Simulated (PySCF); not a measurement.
Isomers of C6H6N2. Level of theory: TDDFT PBE0/def2-SVPD, vertical, gas phase, core orbitals frozen in the response in PySCF 2.14.0, density-fitted response routines. Geometries: GFN2-xTB; one conformer of each isolated species. Triplets are in the Tamm–Dancoff approximation.

A. `C/C(=C/C#N)CC#N`
B. `C=NCC#CCC#N`
C. `C(#N)C/C=C/CC#N`
D. `C=Nc1ccccn1`

Lowest singlet levels (six at most, fewer where fewer were computed) with oscillator strengths:

1. 4.93 eV (f 0.001); 6.03 eV (f 0.003); 6.42 eV (f 0.053); 6.72 eV (f 0.001); 6.86 eV (f 0.003); 6.95 eV (f 0.007); T1 4.07 eV
2. 4.24 eV (f 0.081); 4.66 eV (f 0.001); 5.11 eV (f 0.030); 5.25 eV (f 0.009); 5.57 eV (f 0.153); 6.07 eV (f 0.049); T1 3.34 eV
3. 7.18 eV (f 0.441); 7.39 eV (f 0.000); 7.52 eV (f 0.007); 7.59 eV (f 0.044); 7.60 eV (f 0.000); 7.76 eV (f 0.000); T1 4.41 eV
4. 6.09 eV (f 0.438); 6.35 eV (f 0.003); 6.85 eV (f 0.001); 6.85 eV (f 0.004); 6.96 eV (f 0.003); 7.37 eV (f 0.004); T1 3.65 eV

**Question.** Which spectrum belongs to which structure?

**Answer.** 1 = B, 2 = D, 3 = C, 4 = A.
- A: S1 at 6.09 eV, HOMO→LUMO (92%); Löwdin shares by element: HOMO carbon 63% or more, nitrogen 21% or more (atoms not listed hold the other 16%); LUMO carbon 63% or more, nitrogen 14% or more (atoms not listed hold the other 23%); HOMO -8.36 and LUMO -1.87 eV.
- B: S1 at 4.93 eV, HOMO→LUMO (91%); Löwdin shares by element: HOMO nitrogen 51% or more, carbon 23% or more, hydrogen 6% or more (atoms not listed hold the other 21%); LUMO carbon 36% or more, nitrogen 34% or more, hydrogen 15% or more (atoms not listed hold the other 16%); HOMO -7.66 and LUMO -0.76 eV.
- C: S1 at 7.18 eV, HOMO→LUMO (83%); Löwdin shares by element: HOMO carbon 80% or more (atoms not listed hold the other 20%); LUMO carbon 70% or more (atoms not listed hold the other 30%); HOMO -8.61 and LUMO -0.94 eV; point group Ci, 3 of its 6 listed states under f = 0.0005.
- D: S1 at 4.24 eV, HOMO→LUMO (77%), HOMO-2→LUMO (17%); Löwdin shares by element: HOMO carbon 38% or more, nitrogen 27% or more (atoms not listed hold the other 35%); LUMO carbon 46% or more, nitrogen 19% or more (atoms not listed hold the other 35%); HOMO -6.96 and LUMO -1.45 eV.

Run times: 4 timed runs behind this (TDDFT PBE0/def2-SVPD; inputs of 14 atoms) took 27 to 53 s of wall time each, on one thread of Arm Neoverse V1 or Intel Xeon Platinum 8488C (where recorded). Some hosts were shared with other jobs.
